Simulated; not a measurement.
Q: Th+, configuration [Rn] 6d1 7s2. Calculated with a radial shooting solver on a logarithmic mesh with Libxc functionals: scalar-relativistic Kohn-Sham, Wu-Cohen GGA, spin-polarised, spherical densities, point nucleus; open shells are filled with parallel spins first (spin-orbit coupling, left out, can overturn this in heavy ions). Some entries of the table are withheld. Estimate them.

orbital,occ.,eigenvalue (eV),<r^2> (bohr^2),<r> (bohr)
1s down,1,-110062.9,0.0002779,0.01409
1s up,1,-110062.9,0.0002779,0.01409
2s up,1,-20415.08,0.004167,0.05918
2s down,1,-20415.06,0.004167,0.05918
2p up,3,-17078.32,0.003689,0.05487
2p down,3,-17078.30,0.003689,0.05487
3s up,1,-5122.189,0.02670,0.1527
3s down,1,-5122.182,0.02670,0.1527
3p up,3,-4191.056,0.02843,0.1565
3p down,3,-4191.049,0.02843,0.1565
3d up,5,-3357.776,0.02364,0.1422
3d down,5,-3357.764,0.02364,0.1422
4s up,1,-1293.342,0.1241,0.3317
4s down,1,-1293.328,0.1241,0.3317
4p up,3,-989.0472,0.1443,0.3565
4p down,3,-989.0339,0.1443,0.3565
4d up,5,-674.1492,0.1582,0.3707
4d down,5,-674.1335,0.1582,0.3707
4f up,7,-336.9947,0.1610,0.3702
4f down,7,-336.9777,0.1610,0.3702
5s up,1,-290.8159,0.5428,0.6970
5s down,1,-290.7676,0.5428,0.6970
5p up,3,-198.0699,0.6909,0.7848
5p down,3,-198.0236,0.6909,0.7848
5d up,5,-98.4042,0.9798,0.9289
5d down,5,-98.3563,0.9791,0.9287
6s up,1,-53.4873,(1),1.531
6s down,1,-53.2644,(2),1.527
6p up,3,(3),3.905,1.866
6p down,3,(4),3.877,1.859
7s up,1,-10.3512,(5),3.671
7s down,1,-9.9146,(6),3.714
6d up,1,-9.8039,9.234,2.838
6d down,0,-9.2786,9.389,2.857

A: 
(1) 6s up <r^2> (bohr^2): 2.616
(2) 6s down <r^2> (bohr^2): 2.602
(3) 6p up eigenvalue (eV): -30.7994
(4) 6p down eigenvalue (eV): -30.4163
(5) 7s up <r^2> (bohr^2): 15.02
(6) 7s down <r^2> (bohr^2): 15.38

The calculation behind this needed 0.35 s of wall time on one thread (processor not recorded).
